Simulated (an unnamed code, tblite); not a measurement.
Cost and result up the ladder for AlMe2(k2-BH4) (C2H10AlB) (14 atoms). Charge 0, multiplicity 1. Geometry: r2SCAN-D4/def2-SVP.

```xyz
14

Al    0.084   -0.128   -0.097
C     1.557   -1.055    0.775
H     1.386   -2.146    0.807
H     1.717   -0.716    1.812
H     2.506   -0.909    0.230
C    -0.560   -0.403   -1.913
H    -1.450    0.206   -2.144
H    -0.824   -1.459   -2.096
H     0.215   -0.146   -2.657
B    -0.955    1.393    1.089
H    -0.605    1.620    2.223
H    -1.879    2.004    0.606
H    -1.256    0.147    1.031
H     0.063    1.592    0.334
```

The unnamed code on 4 threads of Arm Neoverse V2 on a shared host; xTB runs through tblite. Times are rough, summed over both states, and most runs start from the orbitals of an earlier one. PBE0-D4/def2-TZVP serves as the yardstick here, not as an exact answer. The other state is a triplet.

The xTB rows come from tblite.

xTB has no spin-polarisation term.

```csv
level,functions,wall time
GFN2-xTB,31,-
GFN1-xTB,41,-
PBE-D4/def2-TZVP (with forces),190,4.4 s
PBE0-D4/def2-TZVP,190,6.2 s
r2SCAN-D4/def2-TZVP,190,9.2 s
```

Question: Estimate what each level gives for the vertical triplet (eV).

Answer: 
```json
{"level": "GFN2-xTB", "vertical triplet (eV)": "5.05", "difference from PBE0-D4/def2-TZVP (eV)": "-0.94"}
{"level": "GFN1-xTB", "vertical triplet (eV)": "5.79", "difference from PBE0-D4/def2-TZVP (eV)": "-0.19"}
{"level": "PBE-D4/def2-TZVP (with forces)", "vertical triplet (eV)": "5.51", "difference from PBE0-D4/def2-TZVP (eV)": "-0.47"}
{"level": "PBE0-D4/def2-TZVP", "vertical triplet (eV)": "5.98", "difference from PBE0-D4/def2-TZVP (eV)": "0.00"}
{"level": "r2SCAN-D4/def2-TZVP", "vertical triplet (eV)": "5.72", "difference from PBE0-D4/def2-TZVP (eV)": "-0.26"}
```
